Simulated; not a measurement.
A made-up structure of C$_{2}$H$_{4}$BN, closed shell:

C1  (0.745, 1.145, 0.627)
B2  (0.095, -0.076, -0.005)
C3  (-1.057, -2.221, -0.973)
N4  (-0.557, -1.165, -0.550)
H5  (0.666, 2.057, 0.030)
H6  (1.781, 0.991, 0.937)
H7  (0.171, 1.328, 1.548)
H8  (-1.869, -2.055, -1.633)
(Å)

It is relaxed with PBE-D4/def2-SVP and then PBE0-D4/def2-TZVP. Atoms count as bonded within 1.22 times the sum of their covalent radii (H–H: 0.88 Å). The end point is not checked to be a true minimum.

Question: Does its bonding change? (A judgement: the text doesn't fix the answer.)

Answer: Computed: No: no bond forms or breaks.

Where it ends: The first stage lowers the energy by 0.33 eV in 7 steps. It ends as C₂H₄BN ([CH][N][B][CH3]):
C1  (0.711, 1.129, 0.628)
B2  (0.023, -0.071, -0.011)
C3  (-1.025, -2.223, -0.909)
N4  (-0.548, -1.097, -0.505)
H5  (0.655, 2.031, 0.017)
H6  (1.757, 0.918, 0.865)
H7  (0.205, 1.340, 1.577)
H8  (-1.802, -2.023, -1.681)
(Å)

Labels in which every atom is bracketed show which atoms are joined, not bond orders.

For scale, one of the runs: PBE0-D4/def2-TZVP relaxation, 148 basis functions, launched by `dft run in.yaml --threads 2 --pin off --events-out ev --progress --plain --max-ram 4352MiB`. Hardware: 2 CPU threads of an Intel Xeon Platinum 8488C, shared host. Wall time about 15 s.
